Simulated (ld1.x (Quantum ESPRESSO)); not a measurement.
**Which setting gave this result? (actinium, TM)**

Base potential:

| Item | Value |
| --- | --- |
| Element | actinium |
| Generator | ld1.x (Quantum ESPRESSO) 7.5 |
| Type | norm-conserving Troullier–Martins (Kleinman–Bylander form) |
| Functional | PBE |
| Relativity | scalar-relativistic |
| Frozen core | [Xe] 4f14 5d10 |
| Valence charge | 11 |
| Reference configuration | 5f0 6s2 6p6 6d1 7s0.5 7p0 (charge +1.5) |
| Partial waves | 6s (bound): rc 2.20 bohr; 6p (bound): rc 1.75 bohr; 5f (bound, empty): rc 2.15 bohr; 6d (bound): rc 2.80 bohr |
| Local potential | the d channel |
| Core correction | none |

Occupied shells without a wave of their own: 7s. They enter only through the test configuration that unscreens the potential.

Cutoffs, loose and tight: the cutoffs (Ry, on a coarse ladder) from which the occupation-weighted sum of valence levels, in a spherical-Bessel basis at the reference potential, stays within 10 and 1 mRy of its value at 400 Ry. They do not see the model core or the augmentation charge, which bear on the density cutoff. Test errors are all-electron minus pseudo excitation energies from the reference, over the configurations 5f0 6s2 6p6 6d1 7s2 7p0; 5f0 6s2 6p6 6d1 7s1 7p0; 5f0 6s2 6p6 6d1 7s0 7p0; 5f0 6s2 6p5 6d1 7s2 7p0; 5f0 6s2 6p6 6d0 7s2 7p1; 5f0 6s2 6p6 6d0 7s2 7p0; 5f1 6s2 6p6 6d0 7s2 7p0; variants that change the core or the reference have their own tests. The largest error is taken over the tests solved by every variant that gives reliable tests at all, those not shown here included: 5f0 6s2 6p5 6d1 7s2 7p0; 5f0 6s2 6p6 6d0 7s2 7p0; 5f0 6s2 6p6 6d0 7s2 7p1; 5f0 6s2 6p6 6d1 7s0 7p0; 5f0 6s2 6p6 6d1 7s1 7p0; 5f0 6s2 6p6 6d1 7s2 7p0.

Only the scale of all radii (base = 1) is moved (1 further runs of the sweep failed or gave no value and are left out):

| scale of all radii (base = 1) | cutoff, loose | cutoff, tight | bound ghosts | largest test error (meV) |
| --- | --- | --- | --- | --- |
| 0.88 | 80 Ry | 140 Ry | none | +809 |
| 0.91 | 70 Ry | 120 Ry | none | +781 |
| 1.02 | 40 Ry | 60 Ry | none | +1101 over the solved tests; 1 of 7 tests not solved or not reliable |
| 1.2 | 35 Ry | 45 Ry | none | +2127 |
| 1.31 | 25 Ry | 40 Ry | none | +2389 |
| 1.38 | 21 Ry | 35 Ry | none | +2438 |

One more run gave cutoff, loose: 40 Ry; cutoff, tight: 50 Ry; bound ghosts: none; largest test error (meV): +1702. Which value of the scale of all radii (base = 1) was used?

1.1. The tight cutoff moves one way along this sweep, from 140 Ry at 0.88 to 35 Ry at 1.38, which places the run between 1.02 and 1.2.

Time and hardware: 8 timed runs behind this took 4.5 to 6.1 s of wall time each (median 4.5 s), on one thread (processor not recorded).
